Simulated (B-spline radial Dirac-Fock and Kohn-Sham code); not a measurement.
Level of theory: multi-electron Dirac-Fock with separately optimised hole states, Breit and Lamb-shift corrections added in first order; an atomic code on a B-spline grid. Free atoms and ions in their tabulated ground configurations, energies from the vacuum level.

Problem. Order these levels by binding energy, lowest first.
A. Ra⁶⁺ 3d5/2
B. Md⁴⁺ 4p1/2
C. Md⁶⁺ 4s
D. Hg⁵⁺ 3p3/2
E. Kr⁴⁺ 2p3/2
F. Db⁺ 4s

Solution. E (1740.7 eV), B (1884.5 eV), C (2132.7 eV), F (2371.4 eV), D (2933.7 eV), A (3184.6 eV).

Values without a named source are computed, but for edge energies of neutral atoms, which are taken from tables.
